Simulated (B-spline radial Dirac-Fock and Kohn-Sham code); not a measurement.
## Photoemission from Cm⁴⁺ at 2000 eV, detector at θ = 45°, φ = 0°

System: Cm⁴⁺ in the configuration [Rn] 5f6. Level of theory: Dirac-Hartree-Slater photoionisation with a Latter tail; cross sections with all multipoles, angular parameters from the dipole term and its interference with E2; a B-spline atomic structure program. Thresholds are orbital energies of the model. For linearly polarised light dσ/dΩ = σ/(4π) [1 + β P₂(cos θ) + (δ + γ cos²θ) sin θ cos φ], with θ from the polarisation vector and φ the angle between the beam and the projection of the electron momentum on the plane normal to the polarisation. The dipole factor is 1 + βP₂ and the non-dipole term is the rest of the bracket. Open shells are filled statistically over j.

Input of the calculation (task.json; shells as n, l, electrons):

```json
{"items": [{
  "Z": 96,
  "q": 4,
  "cfg": [[1, 0, 2], [2, 0, 2], [2, 1, 6], [3, 0, 2], [3, 1, 6], [3, 2, 10], [4, 0, 2], [4, 1, 6], [4, 2, 10], [4, 3, 14], [5, 0, 2], [5, 1, 6], [5, 2, 10], [5, 3, 6], [6, 0, 2], [6, 1, 6]],
  "A": 247,
  "rrms": 5.8153,
  "do": "xps",
  "hv": [62.1, 64.4, 150, 159.0, 199.0, 200, 300, 307.0, 366.0, 413.0, 450.0, 556.0, 755.0, 790.0, 800, 1150.0, 1480.0, 1500.0, 2000, 2220.0, 2790.0, 4540.0, 5150.0, 5410.0, 5414.7, 8120.0, 9251.7, 10700.0, 12000]
}]}
```

Command: `python xray2_run.py task.json out`

```tsv
subshell	threshold (eV)	σ (kb)	β	γ	δ	dipole factor	non-dipole term	dσ/dΩ (kb/sr)
4s	1708.7	18.7	1.40	1.06	0.009	1.349	+0.380	2.57
4p1/2	1538.0	17.6	0.76	0.64	0.120	1.191	+0.310	2.10
4p3/2	1238.4	77.1	0.99	0.42	0.047	1.248	+0.181	8.77
4d3/2	963.7	111	0.82	0.10	0.021	1.204	+0.051	11.1
4d5/2	909.0	164	1.09	0.06	0.015	1.274	+0.030	17.1
4f5/2	545.9	165	0.99	0.09	0.070	1.248	+0.082	17.4
4f7/2	531.0	208	1.00	0.11	0.071	1.251	+0.088	22.1
5s	428.2	6.93	1.57	0.71	0.000	1.394	+0.251	0.907
5p1/2	358.7	6.67	1.45	0.62	-0.011	1.363	+0.212	0.836
5p3/2	283.1	22.0	1.37	0.28	-0.004	1.343	+0.095	2.51
5d3/2	179.6	23.9	1.16	0.00	0.001	1.291	+0.001	2.45
5d5/2	168.1	34.3	1.35	-0.03	0.003	1.338	-0.008	3.63
5f5/2	55.01	7.21	1.11	0.17	0.066	1.278	+0.105	0.793
5f7/2	53.30	8.98	1.11	0.18	0.067	1.278	+0.111	0.992
6s	101.4	1.65	1.61	0.65	-0.001	1.403	+0.229	0.214
6p1/2	79.62	1.40	1.52	0.54	-0.015	1.381	+0.180	0.174
6p3/2	65.59	4.09	1.42	0.24	-0.007	1.356	+0.079	0.467
```
